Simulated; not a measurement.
Values are calculated unless marked as measured or tabulated.
Pr4+, 55 electrons, occupied as [Xe] 4f1.

Code: a radial shooting solver on a logarithmic mesh with Libxc functionals. Model: scalar-relativistic Kohn-Sham, PBE, spin-unpolarised, spherical densities, point nucleus.

Energy parts (eV):
total: -251283.63
kinetic: 266911.59
electron-nucleus: -606907.06
Hartree: 94535.03
exchange-correlation: -5823.19

Orbitals (lengths in bohr, moments of r in powers of bohr; <r^-3> diverges for s and p1/2):
orbital,occ.,eigenvalue (eV),<r^-3>
1s,2,-41867.61,-
2s,2,-6778.820,-
2p,6,-6070.393,8481
3s,2,-1504.791,-
3p,6,-1280.471,1712
3d,10,-965.5858,234.1
4s,2,-340.2492,-
4p,6,-266.5467,375.3
4d,10,-161.0064,42.73
5s,2,-80.9744,-
5p,6,-61.3386,62.82
4f,1,-48.5482,5.527

The highest occupied level is 4f at -48.548 eV. The density falls to 0.001 e/bohr^3 at r = 3.27 bohr. For comparison, the ionisation energy in NIST's Atomic Spectra Database is 57.53 eV (semi-empirical). In exact Kohn-Sham theory the highest level is minus the ionisation energy, but local and semilocal functionals leave it too shallow, through self-interaction and a potential that decays too fast; potentials with the right tail come closer.

Beside tabulated values, note that spin-unpolarised runs miss the spin-polarisation part of the exchange energy of open shells.

Time and hardware: the run behind this took 0.12 s (wall time) on one thread (processor not recorded).
